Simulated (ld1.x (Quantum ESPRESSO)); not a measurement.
PBE ultrasoft dataset for Be, scalar-relativistic all-electron reference.

beryllium, ultrasoft, made with ld1.x (Quantum ESPRESSO) 7.5 (PBE, scalar-relativistic). Core none, reference 1s2 2s1.75 2p0 (charge +0.25). Waves: 1s (bound): rcut 0.75, rcutus 0.85 bohr; 2s (bound): rcut 0.75, rcutus 0.85 bohr; 2p (bound, empty): rcut 2.00, rcutus 2.45 bohr; 2p channel at 2 Ry: rcut 2.00, rcutus 2.45 bohr; 3d channel at -0.05 Ry: rcut 2.05, rcutus 2.50 bohr; 3d channel at 0.7 Ry: rcut 2.05, rcutus 2.50 bohr. Local part: all-electron potential smoothed inside 1.35 bohr (lloc = -1). Core correction: none. Augmentation charge: PSQ, radius 0.65 bohr.

All-electron outer shells of the reference configuration (PBE, scalar-relativistic, ld1.x):

```json
{"shell": "1s", "level (eV)": "-108.80", "outermost node (bohr)": "–", "outermost maximum (bohr)": "0.27"}
{"shell": "2s", "level (eV)": "-7.50", "outermost node (bohr)": "0.59", "outermost maximum (bohr)": "1.99"}
{"shell": "2p", "level (eV)": "-3.78", "outermost node (bohr)": "–", "outermost maximum (bohr)": "2.17"}
```

Question: Is the overlap operator S = 1 + Σ q|β⟩⟨β| positive definite (Bessel basis up to 400 Ry)?

Answer: No: its lowest eigenvalue is -14.161, in the d channel, so the generalised eigenproblem breaks down once the basis is large enough.

Its largest configuration-test error is +4.2 meV (1s2 2s0 2p1). 2 of 7 tests not solved or not reliable. Not counted: 1s2 2s0 2p0 (solver errors, printed error -101 eV); 1s1 2s2 2p0 (pseudo-atom not self-consistent, printed error -45.4 eV).

The ghost test of this file was not conclusive. Its overlap operator is not positive definite in a basis up to 400 Ry (lowest eigenvalue d -14.16), so the file is unfit for use: the generalised eigenproblem breaks down once the basis is large enough, and its test numbers describe a broken file.

The calculation behind this took 2 s on one thread (processor not recorded).
